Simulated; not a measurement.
All-electron atom: Th I in [Rn] 6d2 7s2 (the NIST ground configuration).

Method: scalar-relativistic Kohn-Sham, PBE, spin-polarised, spherical densities, point nucleus; open shells are filled with parallel spins first (spin-orbit coupling, left out, can overturn this in heavy ions); computed with a radial shooting solver on a logarithmic mesh with Libxc functionals.

Energy parts (eV):
part                       energy
total                  -719676.68
kinetic                 839911.24
electron-nucleus      -1815945.78
Hartree                 268697.09
exchange-correlation    -12339.23

Orbitals (lengths in bohr, moments of r in powers of bohr; <r^-3> diverges for s and p1/2):
orbital  occ.  eigenvalue (eV)  <r^-3>      <r>      <r^2>
1s down     1        -110063.8       -  0.01408  0.0002779
1s up       1        -110063.8       -  0.01408  0.0002779
2s up       1        -20409.20       -  0.05918   0.004166
2s down     1        -20409.17       -  0.05918   0.004166
2p up       3        -17069.93   43320  0.05487   0.003689
2p down     3        -17069.90   43320  0.05487   0.003689
3s up       1        -5115.119       -   0.1527    0.02669
3s down     1        -5115.108       -   0.1527    0.02669
3p up       3        -4183.277   10420   0.1565    0.02843
3p down     3        -4183.266   10420   0.1565    0.02843
3d up       5        -3349.979    1179   0.1422    0.02364
3d down     5        -3349.960    1179   0.1422    0.02364
4s up       1        -1286.055       -   0.3316     0.1240
4s down     1        -1286.033       -   0.3316     0.1240
4p up       3        -981.5471    2704   0.3565     0.1442
4p down     3        -981.5264    2704   0.3565     0.1442
4d up       5        -666.5492   277.5   0.3707     0.1581
4d down     5        -666.5242   277.5   0.3707     0.1581
4f up       7        -329.3105   61.15   0.3702     0.1610
4f down     7        -329.2830   61.15   0.3702     0.1610
5s up       1        -283.2009       -   0.6972     0.5430
5s down     1        -283.1187       -   0.6972     0.5430
5p up       3        -190.4971   618.6   0.7848     0.6909
5p down     3        -190.4224   618.5   0.7849     0.6910
5d up       5         -90.8229   50.96   0.9288     0.9797
5d down     5         -90.7573   50.96   0.9285     0.9788
6s up       1         -45.9552       -    1.538      2.640
6s down     1         -45.6040       -    1.530      2.613
6p up       3         -23.5553   101.4    1.885      3.993
6p down     3         -22.8888   104.1    1.870      3.933
7s up       1          -4.7052       -    4.007      18.09
7s down     1          -3.9631       -    4.148      19.48
6d up       2          -3.4523   3.930    3.108      11.36
6d down     0          -2.5353   3.813    3.217      12.36

The highest occupied level is 6d up at -3.452 eV. Spin moment in Bohr magnetons: 2. The density falls to 0.001 e/bohr^3 at r = 5.45 bohr.

Timing: the run behind this took 0.33 s on one thread (processor not recorded).
